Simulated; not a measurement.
Results of a calculation; reference values are marked as such.
All-electron atom: Ba I in [Xe] 6s2. Level of theory: Dirac Kohn-Sham, PBE, spin-unpolarised, spherical densities, point nucleus (a radial shooting solver on a logarithmic mesh with Libxc functionals).

Normalised radial functions P(r) = r R(r) (large component), r in bohr:

```
   r/bohr * 4d5/2, o 5p3/2, + 5d5/2 (the largest magnitude, 1.24, reaches the edge; | marks zero, & curves that meet)
 0.004931                             &
 0.006736                             &
  0.00913                             &o
  0.01247                             &o
  0.01704                             &o
  0.02328                             & o
  0.03155                             +* o
   0.0431                             + * o
  0.05888                             |+  &
  0.08044                             | +o   *
    0.109                             o +        *
   0.1489                          o  |  +           *
   0.2035                       o     |  +          *
    0.278                         o   |+     *
   0.3767                      *    + |  o
   0.5147        *               +    |        o
   0.7031  *                     +    |      o
   0.9529       *                 o  +|
    1.302              o  *           |    +
    1.779           o             *   |         +
     2.43                o           *|           +
    3.293                       o     *          +
    4.499                           o *       +
    6.146                             &    +
    8.396                             & +
    11.38                             &+
    15.55                             &
```

4d5/2: eigenvalue -88.510 eV, 1 radial node at r = 0.326 bohr, <r> = 0.805 bohr, 90 % of the charge inside 1.21 bohr. 5p3/2: eigenvalue -18.094 eV, 3 radial nodes at r = 0.113, 0.338, 0.868 bohr, <r> = 1.95 bohr, 90 % of the charge inside 2.85 bohr. 5d5/2 (empty): eigenvalue -1.968 eV, 2 radial nodes at r = 0.316, 1.00 bohr, <r> = 3.60 bohr, 90 % of the charge inside 5.88 bohr.

Time and hardware: the calculation behind this took 0.17 s (wall time) on one thread (processor not recorded).
